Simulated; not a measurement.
Calculated with an electronic-structure code (gas phase, PBE0-D4/def2-TZVP geometries, no zero-point term in ΔE). CCSD(T)/CBS is the MP2 limit (def2-TZVPP, def2-QZVPP) plus CCSD(T) − MP2 in def2-TZVPP, frozen cores. DFT in def2-TZVPP. B3LYP here is the variant with VWN-RPA as its local correlation; programs differ in this. For As outer-core shells are correlated without core-valence functions, which leaves a few kJ/mol of doubt a bond. Scalar relativity is left out up to krypton. Each species was taken in one conformer, which may not be the lowest.

Consider the substitution at a C–C bond: `OBCCO` + `N[AsH2]` → `OCN[AsH2]` + `CBO`.

`OBCCO`:

```xyz
12

O     1.696   -1.397   -1.216
B     0.548   -1.184   -0.529
C     0.384    0.143    0.284
C    -1.023    0.714    0.296
O    -1.189    1.784    1.204
H     1.724   -2.252   -1.652
H    -0.309   -2.033   -0.538
H     0.654   -0.101    1.323
H     1.108    0.894   -0.053
H    -1.737   -0.051    0.612
H    -1.314    1.023   -0.718
H    -0.542    2.460    0.989
```

`N[AsH2]`:

```xyz
6

N    -0.457    0.359    0.761
As    0.626    0.424   -0.742
H    -0.862   -0.547    0.953
H     0.052    0.669    1.577
H    -0.487    0.122   -1.738
H     1.128   -1.026   -0.811
```

`OCN[AsH2]`:

```xyz
10

O    -0.565   -0.626   -1.891
C    -0.189    0.151   -0.789
N     0.346   -0.680    0.262
As    0.646    0.063    1.930
H    -1.157   -1.311   -1.564
H     0.530    0.882   -1.180
H    -1.039    0.704   -0.365
H     1.172   -1.175   -0.055
H    -0.799    0.505    2.138
H     1.054    1.487    1.515
```

`CBO`:

```xyz
8

C    -0.097   -0.484   -0.877
B    -0.019    0.444    0.373
O     0.401   -0.066    1.557
H     0.209   -1.512   -0.673
H     0.528   -0.084   -1.684
H    -1.116   -0.493   -1.278
H    -0.321    1.611    0.318
H     0.414    0.583    2.264
```

| level | ΔE (kcal/mol) | difference from CCSD(T)/CBS |
| --- | --- | --- |
| PBE0-D4 | -1.5 | -0.4 |
| B3LYP-D4 | -1.9 | -0.8 |
| ωB97X-V | -1.2 | -0.1 |
| PBE | -1.7 | -0.6 |
| r2SCAN | -1.9 | -0.8 |
| PBE0 | -1.2 | -0.1 |
| MP2/def2-TZVPP | -1.6 | -0.5 |
| CCSD/def2-TZVPP | -1.1 | 0.0 |
| HF/CBS(def2) | -0.7 | 0.4 |
| CCSD/CBS(def2) | -0.8 | 0.3 |
| CCSD(T)/CBS | -1.1 | 0 |

Largest T1 diagnostic among the species: 0.012.

CCSD(T)/CBS has its own doubt, a few kJ/mol and more with outer-core shells, so smaller differences from it don't rank the levels.

Wall times of runs on species here (6 to 12 atoms): PBE0-D4/def2-TZVPP single point (4 runs), 1.2 to 2.3 s each on 2 to 4 threads; B3LYP-D4/def2-TZVPP single point (4 runs), 1.6 to 3.7 s each on 2 to 4 threads; wB97X-V/def2-TZVPP single point (4 runs), 3.2 to 6.5 s each on 2 to 4 threads; PBE0-D4/def2-TZVP relaxation (4 runs), 9.5 to 27 s each on 2 to 4 threads; PBE0-D4/def2-TZVP vibrational analysis (2 runs), 39 to 45 s each on 2 threads; CCSD(T)/def2-TZVPP single point (4 runs), 14 s to 2.4 min each on 2 to 4 threads. They ran on various AMD EPYC, Arm Neoverse and Intel Xeon processors (where recorded). Some hosts were shared, so the times are rough. The program was a development build.
